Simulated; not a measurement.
Zr(C5H4Me)H3 (C₆H₁₀Zr). Total charge 0; triplet. Geometry PBE-D4/def2-SVP, that of the neutral singlet; atoms count from 1.

```xyz
17

Zr   -1.025    1.304   -0.224
C     0.583   -0.598   -0.278
C     1.260   -0.957   -1.567
C     1.063    0.330    0.701
C     0.113    0.384    1.766
C    -0.951   -0.509    1.457
C    -0.664   -1.114    0.195
H     0.526   -1.253   -2.342
H     1.950   -1.815   -1.414
H     1.864   -0.115   -1.959
H     2.000    0.894    0.639
H     0.173    1.028    2.653
H    -1.845   -0.679    2.070
H    -1.288   -1.847   -0.329
H    -1.860    0.460   -1.675
H     0.335    2.492   -0.726
H    -2.232    1.995    1.034
```

In the def2 sets Zr takes a core potential; there is no spin–orbit coupling. At PBE0-D4/def2-TZVP a singlet of charge 0 lies 3.80 eV below the triplet at the same geometry.

**Question.** Estimate the Mulliken populations from the PBE0/def2-TZVP orbitals of the program.

**Answer.** 
| atom | charge (e) | spin (α − β) | d electrons |
| --- | --- | --- | --- |
| Zr1 | 0.26 | 1.20 | 2.45 |
| C2 | 0.04 | 0.03 | – |
| C3 | -0.43 | 0.00 | – |
| C4 | -0.20 | -0.04 | – |
| C5 | -0.16 | 0.04 | – |
| C6 | -0.19 | 0.05 | – |
| C7 | -0.14 | -0.03 | – |
| H8 | 0.16 | 0.00 | – |
| H9 | 0.15 | 0.00 | – |
| H10 | 0.14 | 0.00 | – |
| H11 | 0.16 | 0.00 | – |
| H12 | 0.15 | 0.00 | – |
| H13 | 0.15 | 0.00 | – |
| H14 | 0.16 | 0.00 | – |
| H15 | -0.19 | 0.00 | – |
| H16 | -0.04 | 0.34 | – |
| H17 | 0.01 | 0.40 | – |
Mulliken values depend strongly on the basis.

**Question.** Where does the spin sit?

**Answer.** Summed by element: Zr 1.20, C 0.05, H 0.75, of 2 unpaired in all. Largest on single atoms: Zr1 1.20, H17 0.40, H16 0.34.

**Question.** And the Mayer bond orders between heavy atoms (over 0.3)?

**Answer.** Zr1–C2 0.32 (2.49 Å); Zr1–C4 0.32 (2.48 Å); Zr1–C5 0.35 (2.47 Å); Zr1–C6 0.38 (2.47 Å); C2–C3 0.95 (1.50 Å); C2–C4 1.20 (1.43 Å); C2–C7 1.25 (1.43 Å); C4–C5 1.23 (1.43 Å); C5–C6 1.23 (1.42 Å); C6–C7 1.23 (1.43 Å).
